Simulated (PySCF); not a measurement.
Precursor series Mo OH-CH3. Gas-phase values, no solvent. One relaxed conformer stands for each flexible species; it need not be the lowest.

Calculation: PBE-D3(BJ)/def2-TZVP // BP86-D3(BJ)/def2-SVP run with PySCF. All candidates: neutral, multiplicity 1. 

```json
{
  "HOMO": "-5.98 eV",
  "LUMO": "-3.03 eV",
  "HOMO–LUMO gap": "2.94 eV"
}
```

Problem. Say which member has these values.
(A) [Mo(OH)3(CH3)3]
(B) [Mo(OH)6]
(C) [Mo(OH)4(CH3)2]
(D) [Mo(OH)(CH3)5]

Solution. D, [Mo(OH)(CH3)5]. The others give [Mo(OH)4(CH3)2]: -6.17 eV, -3.92 eV, 2.24 eV; [Mo(OH)6]: -7.16 eV, -4.23 eV, 2.92 eV; [Mo(OH)3(CH3)3]: -5.99 eV, -3.49 eV, 2.50 eV
